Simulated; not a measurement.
```yaml
crystal:
  periodic: [false, false, false]
  atoms:
    - {symbol: Cu, position_ang: [0.000681, 0.027058, -0.775696]}
    - {symbol: C, position_ang: [-0.015400, 0.007306, 1.046667]}
    - {symbol: O, position_ang: [0.053814, -0.045683, 2.191687]}
    - {symbol: F, position_ang: [-0.054521, 0.010464, -2.504896]}
basis:
  gaussian: {orbitals: 6-31G}
hamiltonian: {xc: {name: wPBEh}}
scf: {omitted_lower_state_checks: [starts]}
output: {forces: true}
```

```sh
$ dft run in.yaml --threads 4 --pin off --events-out ev --progress --plain --max-ram 3916MiB
```

Shortened log:

```
Functional definition: wPBEh
566 factors; integrals over basis functions are off by at most 3.1e-4 eV
54 factors; integrals over basis functions are off by at most 1.1e-5 eV
mean field evaluation 1: about -50415.9251 eV, gradient 5.4e1 eV
mean field evaluation 2: about -50282.8089 eV, gradient 2.8e2 eV
mean field evaluation 4: about -50420.0764 eV, gradient 2.2e1 eV
mean field evaluation 8: about -50420.7227 eV, gradient 1.5e-1 eV
mean field evaluation 16: about -50420.8541 eV, gradient 5.0e-5 eV
mean field -50420.85410744 eV, -1852.9322119661 hartree, gradient 5.2e-5 eV, S^2 0.000000; 0 other end points of the search recorded, 0 dependent functions left out
reference -50420.85415130 eV, -1852.9322135780 hartree; 26, 26 occupied and 30, 30 virtual orbitals, 566 factors
Total energy: -50420.85415130 eV, -1852.9322135780 hartree
Atom 0 at     0.000681     0.027058    -0.775696 Å, force    -0.179883    -0.014059     1.790022 eV/Å
Atom 1 at    -0.015400     0.007306     1.046667 Å, force     0.152987     0.027460    -2.955576 eV/Å
Atom 2 at     0.053814    -0.045683     2.191687 Å, force    -0.032936    -0.017696     0.871508 eV/Å
Atom 3 at    -0.054521     0.010464    -2.504896 Å, force     0.059833     0.004295     0.294046 eV/Å
Dipole moment:     0.020756     0.013198     0.721259 e Å
Checks for a lower state left out: starts
```

It took 1.1 s on 4 threads of Intel Xeon Platinum 8259CL on a shared host.

The 6-31G sets use Cartesian d functions.
